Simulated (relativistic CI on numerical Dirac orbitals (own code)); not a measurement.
# Ra³⁶⁺: computed level list

These numbers are calculated, not measured: Dirac-Coulomb-Breit CI, orbitals from a KLI potential per configuration, model QED (radiative potential, 1s self-energy scaled to tabulated hydrogen-like ionisation energies), unscaled Slater integrals (own radial code, finite nucleus).

Configuration list (outside the closed core [Ar] 3d10): 4s2.4p6.4d10.4f6, 4s2.4p6.4d9.4f7, 4s2.4p6.4d10.4f5.5s, 4s2.4p6.4d10.4f5.5p, 4s2.4p6.4d10.4f4.5s2, 4s2.4p5.4d10.4f7, 4s2.4p6.4d10.4f4.5s.5p, 4s2.4p6.4d10.4f5.6p, 4p6.4d10.4f8. Levels of other configurations are missing.

The lowest level is 4s2.4p6.4d10.4f6 5D_0, with 44 % of that term; Hund's rules for 4s2.4p6.4d10.4f6 give 7F with J = 0, of which the calculation keeps J, while another term leads.

| No. | Configuration | Term | J | E (eV) | % | Landé g | Lifetime (s) | jj configuration (%) |
| --- | --- | --- | --- | --- | --- | --- | --- | --- |
| 1 | 4s2.4p6.4d10.4f6 | 5D | 0 | 0.0000 | 44 |  |  | 4f5/2^6 (91) |
| 2 | 4s2.4p6.4d10.4f6 | 5D | 1 | 6.1883 | 48 | 1.494 | 1.69e-04 | 4f5/2^5 4f7/2 (90) |
| 3 | 4s2.4p6.4d10.4f6 | 7F | 2 | 10.2954 | 55 | 1.416 | 4.19e-04 | 4f5/2^4 4f7/2^2 (47) |
| 4 | 4s2.4p6.4d10.4f6 | 7F | 3 | 12.8449 | 55 | 1.365 | 1.68e-03 | 4f5/2^5 4f7/2 (41) |
| 5 | 4s2.4p6.4d10.4f6 | 5G | 6 | 13.3416 | 20 | 1.122 |  | 4f5/2^5 4f7/2 (85) |
| 6 | 4s2.4p6.4d10.4f6 | 7F | 4 | 14.5865 | 50 | 1.337 | 5.94e-03 | 4f5/2^4 4f7/2^2 (39) |
| 7 | 4s2.4p6.4d10.4f6 | 7F | 0 | 15.3189 | 61 |  | 3.69e-05 | 4f5/2^4 4f7/2^2 (79) |
| 8 | 4s2.4p6.4d10.4f6 | 7F | 5 | 15.4124 | 38 | 1.296 | 1.02e-02 | 4f5/2^5 4f7/2 (42) |
| 9 | 4s2.4p6.4d10.4f6 | 7F | 6 | 18.8007 | 28 | 1.102 | 2.04e-04 | 4f5/2^4 4f7/2^2 (76) |
| 10 | 4s2.4p6.4d10.4f6 | 3F | 2 | 19.3425 | 29 | 0.956 | 6.60e-05 | 4f5/2^4 4f7/2^2 (52) |
| 11 | 4s2.4p6.4d10.4f6 | 7F | 1 | 19.8428 | 40 | 1.320 | 5.83e-05 | 4f5/2^4 4f7/2^2 (60) |
| 12 | 4s2.4p6.4d10.4f6 | 3G | 3 | 20.5394 | 27 | 0.982 | 1.03e-04 | 4f5/2^5 4f7/2 (46) |
| 13 | 4s2.4p6.4d10.4f6 | 7F | 4 | 21.9214 | 24 | 1.017 | 1.35e-04 | 4f5/2^5 4f7/2 (43) |
| 14 | 4s2.4p6.4d10.4f6 | 5L | 7 | 22.0576 | 39 | 1.019 | 1.80e-04 | 4f5/2^4 4f7/2^2 (94) |
| 15 | 4s2.4p6.4d10.4f6 | 7F | 5 | 22.1298 | 26 | 1.033 | 1.28e-04 | 4f5/2^4 4f7/2^2 (45) |
| 16 | 4s2.4p6.4d10.4f6 | 5D | 2 | 23.0760 | 42 | 1.221 | 1.14e-04 | 4f5/2^4 4f7/2^2 (72) |
| 17 | 4s2.4p6.4d10.4f6 | 3M | 10 | 24.1937 | 34 | 1.063 |  | 4f5/2^4 4f7/2^2 (92) |
| 18 | 4s2.4p6.4d10.4f6 | 3H | 5 | 24.4468 | 17 | 1.074 | 1.53e-04 | 4f5/2^4 4f7/2^2 (73) |
| 19 | 4s2.4p6.4d10.4f6 | 5L | 8 | 24.4705 | 35 | 1.041 | 5.18e-03 | 4f5/2^4 4f7/2^2 (82) |
| 20 | 4s2.4p6.4d10.4f6 | 5D | 3 | 24.7269 | 21 | 1.093 | 5.43e-04 | 4f5/2^4 4f7/2^2 (75) |
| 21 | 4s2.4p6.4d10.4f6 | 5H | 4 | 24.9652 | 27 | 1.061 | 3.88e-04 | 4f5/2^4 4f7/2^2 (72) |
| 22 | 4s2.4p6.4d10.4f6 | 5L | 6 | 25.0772 | 21 | 1.092 | 1.69e-04 | 4f5/2^4 4f7/2^2 (50) |
| 23 | 4s2.4p6.4d10.4f6 | 5G | 2 | 25.7272 | 34 | 1.095 | 6.41e-05 | 4f5/2^4 4f7/2^2 (74) |
| 24 | 4s2.4p6.4d10.4f6 | 5L | 9 | 26.0288 | 39 | 1.071 | 1.03e-02 | 4f5/2^4 4f7/2^2 (73) |
| 25 | 4s2.4p6.4d10.4f6 | 5H | 4 | 26.8747 | 23 | 0.999 | 3.38e-04 | 4f5/2^4 4f7/2^2 (87) |
| 26 | 4s2.4p6.4d10.4f6 | 5G | 3 | 27.0628 | 20 | 1.124 | 5.71e-05 | 4f5/2^4 4f7/2^2 (69) |
| 27 | 4s2.4p6.4d10.4f6 | 5I | 5 | 27.3597 | 26 | 1.060 | 2.25e-04 | 4f5/2^4 4f7/2^2 (84) |
| 28 | 4s2.4p6.4d10.4f6 | 5K | 6 | 27.4931 | 26 | 1.057 | 1.25e-04 | 4f5/2^4 4f7/2^2 (77) |
| 29 | 4s2.4p6.4d10.4f6 | 5I | 7 | 27.5522 | 23 | 1.085 | 3.50e-04 | 4f5/2^4 4f7/2^2 (58) |
| 30 | 4s2.4p6.4d10.4f6 | 5D | 0 | 27.9653 | 66 |  | 5.56e-05 | 4f5/2^3 4f7/2^3 (53) |
| 31 | 4s2.4p6.4d10.4f6 | 5K | 8 | 28.6182 | 26 | 1.041 | 9.80e-04 | 4f5/2^4 4f7/2^2 (79) |
| 32 | 4s2.4p6.4d10.4f6 | 3G | 4 | 28.6280 | 20 | 1.021 | 8.81e-05 | 4f5/2^4 4f7/2^2 (63) |
| 33 | 4s2.4p6.4d10.4f6 | 5I | 6 | 28.6480 | 24 | 1.059 | 9.71e-04 | 4f5/2^4 4f7/2^2 (84) |
| 34 | 4s2.4p6.4d10.4f6 | 5G | 3 | 29.0095 | 30 | 1.026 | 4.68e-05 | 4f5/2^3 4f7/2^3 (63) |
| 35 | 4s2.4p6.4d10.4f6 | 5K | 5 | 29.1647 | 31 | 1.015 | 9.37e-05 | 4f5/2^4 4f7/2^2 (45) |
| 36 | 4s2.4p6.4d10.4f6 | 5F | 1 | 29.5989 | 41 | 0.646 | 2.81e-05 | 4f5/2^3 4f7/2^3 (63) |
| 37 | 4s2.4p6.4d10.4f6 | 5K | 7 | 29.8311 | 24 | 1.079 | 5.23e-04 | 4f5/2^4 4f7/2^2 (62) |
| 38 | 4s2.4p6.4d10.4f6 | 3I | 6 | 30.2112 | 22 | 1.084 | 7.65e-05 | 4f5/2^4 4f7/2^2 (55) |
| 39 | 4s2.4p6.4d10.4f6 | 5G | 2 | 30.4301 | 50 | 0.760 | 1.15e-04 | 4f5/2^4 4f7/2^2 (62) |
| 40 | 4s2.4p6.4d10.4f6 | 3F | 4 | 30.6503 | 29 | 1.110 | 5.02e-05 | 4f5/2^4 4f7/2^2 (50) |
| 41 | 4s2.4p6.4d10.4f6 | 5I | 8 | 30.7414 | 38 | 1.134 | 4.55e-04 | 4f5/2^3 4f7/2^3 (57) |
| 42 | 4s2.4p6.4d10.4f6 | 5G | 2 | 31.1937 | 22 | 1.083 | 5.52e-05 | 4f5/2^3 4f7/2^3 (51) |
| 43 | 4s2.4p6.4d10.4f6 | 5H | 3 | 31.5835 | 25 | 1.023 | 1.20e-04 | 4f5/2^4 4f7/2^2 (51) |
| 44 | 4s2.4p6.4d10.4f6 | 3O | 10 | 31.6505 | 41 | 1.044 | 1.53e-04 | 4f5/2^3 4f7/2^3 (89) |
| 45 | 4s2.4p6.4d10.4f6 | 3H | 5 | 32.1420 | 35 | 1.063 | 8.09e-05 | 4f5/2^3 4f7/2^3 (54) |
| 46 | 4s2.4p6.4d10.4f6 | 5D | 3 | 32.3006 | 33 | 1.123 | 7.50e-05 | 4f5/2^3 4f7/2^3 (68) |
| 47 | 4s2.4p6.4d10.4f6 | 5H | 6 | 32.9432 | 30 | 1.075 | 1.81e-04 | 4f5/2^3 4f7/2^3 (67) |
| 48 | 4s2.4p6.4d10.4f6 | 5F | 4 | 33.0123 | 24 | 1.113 | 1.27e-04 | 4f5/2^3 4f7/2^3 (55) |
| 49 | 4s2.4p6.4d10.4f6 | 5L | 9 | 33.0681 | 37 | 1.026 | 1.85e-04 | 4f5/2^3 4f7/2^3 (70) |
| 50 | 4s2.4p6.4d10.4f6 | 5F | 5 | 33.2173 | 30 | 1.158 | 6.92e-05 | 4f5/2^3 4f7/2^3 (59) |
| 51 | 4s2.4p6.4d10.4f6 | 3P | 1 | 33.4302 | 41 | 1.286 | 7.01e-05 | 4f5/2^3 4f7/2^3 (60) |
| 52 | 4s2.4p6.4d10.4f6 | 3M | 8 | 33.5028 | 37 | 1.014 | 8.86e-05 | 4f5/2^3 4f7/2^3 (79) |
| 53 | 4s2.4p6.4d10.4f6 | 3I | 7 | 33.7058 | 28 | 1.086 | 1.11e-04 | 4f5/2^3 4f7/2^3 (57) |
| 54 | 4s2.4p6.4d10.4f6 | 5D | 4 | 33.9549 | 37 | 1.233 | 1.20e-04 | 4f5/2^3 4f7/2^3 (50) |
| 55 | 4s2.4p6.4d10.4f6 | 5G | 6 | 34.1301 | 30 | 1.091 | 5.47e-05 | 4f5/2^3 4f7/2^3 (68) |
| 56 | 4s2.4p6.4d10.4f6 | 3O | 11 | 34.1363 | 66 | 1.031 | 2.95e-04 | 4f5/2^3 4f7/2^3 (99) |
| 57 | 4s2.4p6.4d10.4f6 | 5G | 5 | 34.4757 | 25 | 1.069 | 1.14e-04 | 4f5/2^3 4f7/2^3 (78) |
| 58 | 4s2.4p6.4d10.4f6 | 3O | 12 | 34.7535 | 58 | 1.044 | 8.37e-01 | 4f5/2^3 4f7/2^3 (98) |
| 59 | 4s2.4p6.4d10.4f6 | 3H | 4 | 35.0519 | 35 | 1.052 | 1.15e-04 | 4f5/2^4 4f7/2^2 (55) |
| 60 | 4s2.4p6.4d10.4f6 | 5I | 7 | 35.0519 | 32 | 1.098 | 1.84e-04 | 4f5/2^3 4f7/2^3 (89) |
| 61 | 4s2.4p6.4d10.4f6 | 5P | 1 | 35.1400 | 38 | 1.486 | 4.61e-05 | 4f5/2^3 4f7/2^3 (92) |
| 62 | 4s2.4p6.4d10.4f6 | 5K | 9 | 35.3875 | 42 | 1.090 | 1.00e-04 | 4f5/2^3 4f7/2^3 (95) |
| 63 | 4s2.4p6.4d10.4f6 | 5H | 3 | 35.6754 | 19 | 0.992 | 6.27e-05 | 4f5/2^3 4f7/2^3 (68) |
| 64 | 4s2.4p6.4d10.4f6 | 3K | 6 | 35.8969 | 30 | 1.007 | 1.05e-04 | 4f5/2^3 4f7/2^3 (63) |
| 65 | 4s2.4p6.4d10.4f6 | 3G | 5 | 36.3508 | 33 | 1.115 | 1.39e-04 | 4f5/2^3 4f7/2^3 (48) |
| 66 | 4s2.4p6.4d10.4f6 | 3H | 4 | 36.3527 | 20 | 0.997 | 8.17e-05 | 4f5/2^3 4f7/2^3 (65) |
| 67 | 4s2.4p6.4d10.4f6 | 3M | 8 | 36.6044 | 48 | 1.005 | 1.39e-04 | 4f5/2^3 4f7/2^3 (90) |
| 68 | 4s2.4p6.4d10.4f6 | 3D | 2 | 36.6859 | 22 | 1.059 | 7.78e-05 | 4f5/2^3 4f7/2^3 (54) |
| 69 | 4s2.4p6.4d10.4f6 | 3I | 5 | 36.6955 | 35 | 1.009 | 1.14e-04 | 4f5/2^3 4f7/2^3 (61) |
| 70 | 4s2.4p6.4d10.4f6 | 3K | 7 | 36.7882 | 34 | 1.072 | 1.05e-04 | 4f5/2^3 4f7/2^3 (82) |

Energies count from the lowest computed level; lifetimes are radiative, by E1, M1, E2, M2 decay to levels of this space only; some are left blank where a channel outside the calculation adds to the decay or the decay crosses a small, uncertain gap. Filled j subshells are mostly left out of the jj labels.

The mean weight of the leading LS term, summed over parents, in these 70 levels is 34 %, and that of the leading jj configuration (from the same eigenvectors) 67 %, so jj coupling describes them better and the LS labels are nominal.

At this charge energies of transitions that change n are usually good to better than 1 %, and those within a shell (Δn = 0) to a few per cent. Terms inside the open d or f shell come out 10 to 20 % too wide with unscaled integrals.

LS names give the leading component of a level, which can be under half, so a name can repeat, a term be missing and a line seem to break the LS rules.

Cost: the run behind this needed 11 s on one thread (processor not recorded).
